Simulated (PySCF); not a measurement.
All values below come from TPSSh-D3(BJ)/def2-TZVP // BP86-D3(BJ)/def2-SVP in PySCF. All species are isolated molecules in the gas phase. 

Reference species: [Sc(NH3)6]3+ (charge +3, multiplicity 1).

```
Property                                                       Result
------------------------------------------------------------  -------
mean distance from the central atom to its bonded neighbours  2.311 Å
coordination number                                                 6
charge on the central atom (Mulliken)                          0.92 e
```

Changed species: [Ir(NH3)6]3+ (M = Ir, multiplicity 1; the reference has M = Sc, multiplicity 1).

Q: Predict the effect on the mean distance from the central atom to its bonded neighbours, coordination number and charge on the central atom (Mulliken).

A: the mean distance from the central atom to its bonded neighbours falls by 0.164 Å, to 2.147 Å; the coordination number hardly moves; the charge on the central atom (Mulliken) falls by 0.26 e, to 0.66 e.
